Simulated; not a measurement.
A set of 12 reactions (ligand exchange), with CCSD(T)/CBS values in kJ/mol:

```json
{"reaction": "`B[SiH](Br)C=O` + `C=CN[SiH2]Cl` → `BN(C=C)[SiH2]Cl` + `O=C[SiH2]Br`", "ΔE": "-145.7"}
{"reaction": "`B[Si](C)(C)S` + H–F → `B[Si](C)(C)F` + H₂S", "ΔE": "-52.2"}
{"reaction": "`[AlH2][CH2][SiH2][SiH3]` + `BN[SiH3]` → `BN([SiH3])[SiH2][SiH3]` + `[CH3][AlH2]`", "ΔE": "-23.0"}
{"reaction": "`O[SiH2][SiH](O)O` + H₂S → `O[SiH2][SiH](O)S` + H₂O", "ΔE": "32.8"}
{"reaction": "`C[B]([SiH3])[GaH2]` + `C[SeH]` → `C[Se][GaH2]` + `CB[SiH3]`", "ΔE": "-122.0"}
{"reaction": "`[CH3][Nb](=[NH])([NH2])[NH2]` + H–F → `[CH3][Nb](=[NH])([NH2])[F]` + NH₃", "ΔE": "-90.3"}
{"reaction": "`CC[SiH](F)S` + H–F → `CC[SiH](F)F` + H₂S", "ΔE": "-87.3"}
{"reaction": "`[NH2][AlH][AlH][GeH3]` + `BO` → `B[O][AlH][NH2]` + `[AlH2][GeH3]`", "ΔE": "-126.4"}
{"reaction": "`C=[C](F)[GaH][AlH2]` + `NC[SiH2]N` → `NC[SiH2][NH][AlH2]` + `C=[C](F)[GaH2]`", "ΔE": "-79.2"}
{"reaction": "`[CH3][GeH2][S]S` + `N=CO` → `[CH3][GeH2]/[N]=C\\O` + `SS`", "ΔE": "54.8"}
{"reaction": "`C[B]([GaH2])BF` + H₂Te → `C[B]([GaH2])[TeH]` + `BF`", "ΔE": "-103.0"}
{"reaction": "`[CH3][In]([CH3])[O][SiH3]` + H–F → `[CH3][In]([F])[O][SiH3]` + CH₄", "ΔE": "-80.7"}
```

Isolated molecules relaxed with PBE0-D4/def2-TZVP; ΔE leaves out vibrations. CCSD(T)/CBS is the MP2 limit (def2-TZVPP, def2-QZVPP) plus CCSD(T) − MP2 in def2-TZVPP, frozen cores. This one scheme is used for every species. Functionals use def2-TZVPP. B3LYP here is the variant with VWN-RPA as its local correlation; programs differ in this. Elements past krypton have def2 core potentials. For Br, Ga, Ge, In, Nb, Se, Te outer-core shells are correlated without core-valence functions, which leaves a few kJ/mol of doubt a bond. Scalar relativity is left out up to krypton. One conformer a species, not always the lowest. Close contacts that the SMILES don't draw, and that count in the energies: S···B 2.08 Å in `B[Si](C)(C)S`.

(1) Give the mean, mean absolute and largest difference (level minus CCSD(T)/CBS, kJ/mol) for: PBE-D4, r2SCAN-D4, PBE0-D4, B3LYP-D4, ωB97X-V, ωB97M-V, B2PLYP, PBE, B3LYP, HF/def2-TZVPP, MP2/def2-TZVPP, CCSD(T)/def2-TZVPP, MP2/CBS(def2), CCSD/CBS(def2). (An estimate is asked.)

The largest T1 diagnostic in the set is 0.020, for `[CH3][Nb](=[NH])([NH2])[F]` (customary mark 0.02).

CCSD(T)/CBS is a level of theory with its own doubt, and the functionals carry their triple-zeta basis error, so these figures describe this set and don't rank the functionals.

## Answers

(1) The program gave:
| level | mean | mean absolute | largest |
| --- | --- | --- | --- |
| PBE-D4 | 10.0 | 13.7 | 35.6 |
| r2SCAN-D4 | 1.4 | 6.7 | -16.4 |
| PBE0-D4 | 7.5 | 9.9 | 24.2 |
| B3LYP-D4 | -1.2 | 5.9 | 15.8 |
| ωB97X-V | -0.9 | 6.3 | 18.0 |
| ωB97M-V | -0.8 | 5.0 | 15.6 |
| B2PLYP | -3.7 | 7.2 | -11.8 |
| PBE | 9.0 | 13.5 | 27.8 |
| B3LYP | -2.7 | 10.6 | 22.8 |
| HF/def2-TZVPP | -14.1 | 22.2 | -80.8 |
| MP2/def2-TZVPP | -1.6 | 6.2 | 13.7 |
| CCSD(T)/def2-TZVPP | 0.2 | 2.5 | 4.7 |
| MP2/CBS(def2) | -1.8 | 7.2 | 15.8 |
| CCSD/CBS(def2) | -1.6 | 3.4 | -14.2 |

Wall-clock times of runs on species here (2 to 15 atoms): PBE-D4/def2-TZVPP single point (43 runs), 0.2 to 9.1 s each on 2 to 4 threads, plus one NVIDIA H100 GPU for one of the runs; r2SCAN-D4/def2-TZVPP single point (43 runs), 0.45 to 13 s each on 2 to 4 threads, plus one NVIDIA H100 GPU for one of the runs; wB97X-V/def2-TZVPP single point (43 runs), 0.4 to 20 s each on 2 to 4 threads, plus one NVIDIA H100 GPU for one of the runs; wB97M-V/def2-TZVPP single point (43 runs), 0.55 to 29 s each on 2 to 4 threads, plus one NVIDIA H100 GPU for one of the runs; PBE0-D4/def2-TZVP relaxation (43 runs), 0.6 s to 3.1 min each on 2 to 4 threads, plus one NVIDIA H100 GPU for 2 of the runs; PBE0-D4/def2-TZVP vibrational analysis (38 runs), 0.8 s to 5.3 min each on 2 to 4 threads, plus one NVIDIA H100 GPU for 2 of the runs. They ran on various AMD EPYC, Arm Neoverse and Intel Xeon processors (where recorded). Some hosts and some GPUs were shared, so the times are rough. The program was a development build.
